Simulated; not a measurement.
Molecule: C₃H₆O₂Si, net charge 0, singlet state. SMILES: O=CCC(=O)[SiH3]

Atoms: O1, C2, C3, C4, O5, Si6, H7, H8, H9, H10, H11, H12. Bonds: O1-C2, C2-C3, C2-H7, C3-C4, C3-H8, C3-H9, C4-O5, C4-Si6, Si6-H10, Si6-H11, Si6-H12.

Optimised bond lengths (Å) and angles (degrees) at several levels: HF/def2-TZVP with the program; SVWN5/def2-TZVP with the program; r2SCAN/def2-TZVP with the program; B3LYP-D3(BJ)/def2-TZVP with the program; wB97X-V/def2-TZVP with the program.

```json
[
 {"coordinate": "O1-C2", "HF/def2-TZVP": "1.182", "SVWN5/def2-TZVP": "1.210", "r2SCAN/def2-TZVP": "1.208", "B3LYP-D3(BJ)/def2-TZVP": "1.205", "wB97X-V/def2-TZVP": "1.205"},
 {"coordinate": "C2-C3", "HF/def2-TZVP": "1.505", "SVWN5/def2-TZVP": "1.483", "r2SCAN/def2-TZVP": "1.503", "B3LYP-D3(BJ)/def2-TZVP": "1.506", "wB97X-V/def2-TZVP": "1.507"},
 {"coordinate": "C2-H7", "HF/def2-TZVP": "1.095", "SVWN5/def2-TZVP": "1.121", "r2SCAN/def2-TZVP": "1.111", "B3LYP-D3(BJ)/def2-TZVP": "1.108", "wB97X-V/def2-TZVP": "1.109"},
 {"coordinate": "C3-C4", "HF/def2-TZVP": "1.523", "SVWN5/def2-TZVP": "1.514", "r2SCAN/def2-TZVP": "1.534", "B3LYP-D3(BJ)/def2-TZVP": "1.526", "wB97X-V/def2-TZVP": "1.525"},
 {"coordinate": "C3-H8", "HF/def2-TZVP": "1.085", "SVWN5/def2-TZVP": "1.103", "r2SCAN/def2-TZVP": "1.093", "B3LYP-D3(BJ)/def2-TZVP": "1.093", "wB97X-V/def2-TZVP": "1.095"},
 {"coordinate": "C3-H9", "HF/def2-TZVP": "1.090", "SVWN5/def2-TZVP": "1.111", "r2SCAN/def2-TZVP": "1.100", "B3LYP-D3(BJ)/def2-TZVP": "1.099", "wB97X-V/def2-TZVP": "1.101"},
 {"coordinate": "C4-O5", "HF/def2-TZVP": "1.190", "SVWN5/def2-TZVP": "1.209", "r2SCAN/def2-TZVP": "1.210", "B3LYP-D3(BJ)/def2-TZVP": "1.211", "wB97X-V/def2-TZVP": "1.212"},
 {"coordinate": "C4-Si6", "HF/def2-TZVP": "1.939", "SVWN5/def2-TZVP": "1.929", "r2SCAN/def2-TZVP": "1.943", "B3LYP-D3(BJ)/def2-TZVP": "1.939", "wB97X-V/def2-TZVP": "1.935"},
 {"coordinate": "O1-C2-C3", "HF/def2-TZVP": "124.1", "SVWN5/def2-TZVP": "122.3", "r2SCAN/def2-TZVP": "123.0", "B3LYP-D3(BJ)/def2-TZVP": "124.0", "wB97X-V/def2-TZVP": "123.6"},
 {"coordinate": "O1-C2-H7", "HF/def2-TZVP": "120.6", "SVWN5/def2-TZVP": "120.6", "r2SCAN/def2-TZVP": "120.8", "B3LYP-D3(BJ)/def2-TZVP": "120.6", "wB97X-V/def2-TZVP": "120.5"}
]
```
